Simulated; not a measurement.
# Nudged elastic band run: BF₂H₃O

Input:

```yaml
crystal:
  periodic: [false, false, false]
  atoms:
    - { symbol: B, position_ang: [-0.469027, -0.340797, -0.505682] }
    - { symbol: H, position_ang: [-0.019234, -0.604132, -1.582869] }
    - { symbol: F, position_ang: [-0.720312, -1.408323, 0.386133] }
    - { symbol: F, position_ang: [-1.394791, 0.723375, -0.41927] }
    - { symbol: H, position_ang: [0.661523, 1.344455, 0.57554] }
    - { symbol: O, position_ang: [0.878754, 0.405086, 0.365282] }
    - { symbol: H, position_ang: [1.063086, -0.119565, 1.180965] }
magnetization:
  spin_polarized: true
basis:
  gaussian: { orbitals: "6-31G" }
hamiltonian:
  xc: pbe
  dispersion: d4
neb:
  order_check: false
  images: 7
  f_tol: 0.03
  max_iterations: 60
  final_atoms:
    - { symbol: B, position_ang: [-0.84100595, -0.48229444, 0.57751512] }
    - { symbol: H, position_ang: [1.4051631, 0.80041046, -2.04217077] }
    - { symbol: F, position_ang: [-1.19834193, -1.78267241, 0.37693957] }
    - { symbol: F, position_ang: [-1.78440988, 0.49398698, 0.34116781] }
    - { symbol: H, position_ang: [1.32477316, 0.40976142, -1.40511909] }
    - { symbol: O, position_ang: [0.42573571, -0.18985575, 1.00660879] }
    - { symbol: H, position_ang: [0.66808479, 0.75076275, 1.14515756] }
  initial_path:
    images:
      - { positions_ang: [[-0.469027, -0.340797, -0.505682], [-0.019234, -0.604132, -1.582869], [-0.720312, -1.408323, 0.386133], [-1.394791, 0.723375, -0.41927], [0.661523, 1.344455, 0.57554], [0.878754, 0.405086, 0.365282], [1.063086, -0.119565, 1.180965]] }
      - { positions_ang: [[-0.49051464, -0.33241193, -0.41703608], [0.07025498, -0.43800514, -1.51639099], [-0.75239154, -1.4516339, 0.2722586], [-1.41669834, 0.69531123, -0.3049722], [0.72341586, 1.07253795, 0.29779873], [0.88262101, 0.32833675, 0.45793914], [0.98331166, 0.12596405, 1.21050181]] }
      - { positions_ang: [[-0.51200227, -0.32402686, -0.32839017], [0.15974397, -0.27187828, -1.44991298], [-0.78447108, -1.49494481, 0.1583842], [-1.43860568, 0.66724745, -0.19067441], [0.78530873, 0.80062091, 0.02005747], [0.88648802, 0.2515875, 0.55059627], [0.90353731, 0.3714931, 1.24003862]] }
      - { positions_ang: [[-0.53348991, -0.3156418, -0.23974425], [0.24923295, -0.10575143, -1.38343497], [-0.81655062, -1.53825571, 0.0445098], [-1.46051302, 0.63918368, -0.07637661], [0.84720159, 0.52870386, -0.2576838], [0.89035503, 0.17483825, 0.64325341], [0.82376297, 0.61702215, 1.26957543]] }
      - { positions_ang: [[-0.55497754, -0.30725673, -0.15109833], [0.33872193, 0.06037543, -1.31695697], [-0.84863016, -1.58156662, -0.0693646], [-1.48242036, 0.6111199, 0.03792118], [0.90909446, 0.25678681, -0.53542506], [0.89422205, 0.098089, 0.73591054], [0.74398863, 0.8625512, 1.29911224]] }
      - { positions_ang: [[-0.62648464, -0.35101616, 0.03105503], [0.60533222, 0.24538419, -1.49826042], [-0.93605811, -1.63184307, 0.04221144], [-1.55791774, 0.58183667, 0.11373284], [1.01301413, 0.29503047, -0.75284857], [0.77710046, 0.02610281, 0.8035851], [0.72501267, 0.83460409, 1.26062357]] }
      - { positions_ang: [[-0.69799175, -0.39477559, 0.2132084], [0.87194252, 0.43039295, -1.67956387], [-1.02348605, -1.68211952, 0.15378748], [-1.63341512, 0.55255344, 0.1895445], [1.11693381, 0.33327412, -0.97027207], [0.65997888, -0.04588338, 0.87125966], [0.70603671, 0.80665697, 1.2221349]] }
      - { positions_ang: [[-0.76949885, -0.43853501, 0.39536176], [1.13855281, 0.61540171, -1.86086732], [-1.11091399, -1.73239596, 0.26536353], [-1.7089125, 0.52327021, 0.26535615], [1.22085348, 0.37151777, -1.18769558], [0.5428573, -0.11786956, 0.93893423], [0.68706075, 0.77870986, 1.18364623]] }
      - { positions_ang: [[-0.84100595, -0.48229444, 0.57751512], [1.4051631, 0.80041046, -2.04217077], [-1.19834193, -1.78267241, 0.37693957], [-1.78440988, 0.49398698, 0.34116781], [1.32477316, 0.40976142, -1.40511909], [0.42573571, -0.18985575, 1.00660879], [0.66808479, 0.75076275, 1.14515756]] }
```

Launched with:

```bash
$ dft run input.yaml --threads 1 --pin off --max-ram 2048MiB --backend cpu --events-out ev --progress --plain --runs-dir out
```

Output, in part (warnings, iteration lines, the closing report on the highest movable image, with atoms numbered from 0):

```
NEB end point (image 0): max|allowed force component| = 2.021e-2 eV/Å (the criterion of neb.relax_end_points is 1.000e-2)
NEB end point (image 8): max|allowed force component| = 1.843e-2 eV/Å (the criterion of neb.relax_end_points is 1.000e-2)
NEB iter   1: max|band force component| = 3.812e1 eV/Å  barrier→ = 6.5195 eV  barrier← = 7.0506 eV  Δτ_max = 0.1984 Å  (222 SCF iters)
NEB iter   2: max|band force component| = 3.901e0 eV/Å  barrier→ = 1.4232 eV  barrier← = 1.9543 eV  Δτ_max = 0.1927 Å  (207 SCF iters)
NEB iter   3: max|band force component| = 1.126e1 eV/Å  barrier→ = 1.3031 eV  barrier← = 1.8342 eV  Δτ_max = 0.1002 Å  (194 SCF iters)
NEB iter   4: max|band force component| = 2.601e0 eV/Å  barrier→ = 1.3044 eV  barrier← = 1.8355 eV  Δτ_max = 0.1731 Å  (191 SCF iters)
NEB iter   5: max|band force component| = 7.623e-1 eV/Å  barrier→ = 1.2398 eV  barrier← = 1.7709 eV  Δτ_max = 0.1112 Å  (184 SCF iters)
NEB iter   6: max|band force component| = 8.167e-1 eV/Å  barrier→ = 1.2159 eV  barrier← = 1.7470 eV  CI = image 4  Δτ_max = 0.0926 Å  (180 SCF iters)
NEB iter   7: max|band force component| = 2.978e-1 eV/Å  barrier→ = 1.2918 eV  barrier← = 1.8229 eV  CI = image 4  Δτ_max = 0.0296 Å  (178 SCF iters)
NEB iter   8: max|band force component| = 2.593e-1 eV/Å  barrier→ = 1.2881 eV  barrier← = 1.8192 eV  CI = image 4  Δτ_max = 0.0192 Å  (171 SCF iters)
NEB iter   9: max|band force component| = 6.956e-2 eV/Å  barrier→ = 1.2855 eV  barrier← = 1.8166 eV  CI = image 4  Δτ_max = 0.0190 Å  (164 SCF iters)
NEB iter  10: max|band force component| = 6.429e-2 eV/Å  barrier→ = 1.2846 eV  barrier← = 1.8157 eV  CI = image 4  Δτ_max = 0.0086 Å  (161 SCF iters)
NEB iter  11: max|band force component| = 3.627e-2 eV/Å  barrier→ = 1.2843 eV  barrier← = 1.8154 eV  CI = image 4  Δτ_max = 0.0072 Å  (146 SCF iters)
NEB iter  12: max|band force component| = 1.000e-1 eV/Å  barrier→ = 1.2842 eV  barrier← = 1.8153 eV  CI = image 4  Δτ_max = 0.0036 Å  (144 SCF iters)
NEB iter  13: max|band force component| = 1.188e-2 eV/Å  barrier→ = 1.2842 eV  barrier← = 1.8153 eV  CI = image 4  Δτ_max = 0.0000 Å  (311 SCF iters)
Total energy: -8197.18926540 eV, -301.2411492490 hartree
Atom 0 at    -0.447631    -0.267978    -0.133828 Å, force    -0.001212     0.005294    -0.002277 eV/Å
Atom 1 at     0.241701    -0.013764    -1.309063 Å, force     0.001226     0.000380    -0.002397 eV/Å
Atom 2 at    -0.796486    -1.602532    -0.087219 Å, force     0.000895    -0.000802     0.001752 eV/Å
Atom 3 at    -1.464154     0.675673     0.016092 Å, force     0.000538    -0.002642     0.001718 eV/Å
Atom 4 at     0.904598     0.276197    -0.555655 Å, force     0.000795    -0.001054    -0.002533 eV/Å
Atom 5 at     0.828171     0.093094     0.715126 Å, force    -0.003714    -0.000817     0.004139 eV/Å
Atom 6 at     0.733800     0.839408     1.354646 Å, force     0.001471    -0.000359    -0.000401 eV/Å
Dipole moment:     0.411731     0.493362     0.079737 e Å
```

It converged. Neighbouring images differ by up to 1.3 eV, so the band resolves the path poorly. A vibrational analysis at the climbing image gives one clearly imaginary mode, 1319i cm⁻¹: a first-order saddle point. The orbitals stay closed-shell, which can raise the energy where a bond breaks towards radicals; this wasn't checked here. Limits of this set-up: no polarisation functions.

Final band (atoms are numbered from 1 in the order of the input):

| image | path coordinate (Å) | energy (eV) | B1–H2 (Å) | H5–O6 (Å) | H2–H5 (Å) |
| --- | --- | --- | --- | --- | --- |
| 0 | 0.00 | 0.00 | 1.20 | 0.99 | 2.99 |
| 1 | 0.70 | 0.02 | 1.20 | 0.98 | 2.76 |
| 2 | 1.41 | 0.05 | 1.20 | 0.98 | 2.46 |
| 3 | 2.11 | 0.24 | 1.22 | 0.99 | 1.88 |
| 4 | 2.82 | 1.28 | 1.39 | 1.29 | 1.04 |
| 5 | 3.51 | -0.06 | 2.00 | 1.96 | 0.76 |
| 6 | 4.21 | -0.49 | 2.63 | 2.56 | 0.75 |
| 7 | 4.90 | -0.53 | 3.25 | 2.72 | 0.75 |
| 8 | 5.60 | -0.53 | 3.68 | 2.64 | 0.75 |

Run time: 6.5 min on 1 thread of Intel(R) Xeon(R) Processor @ 2.50GHz (Skylake/Cascade Lake), on a shared host, peak memory 0.11 GiB.
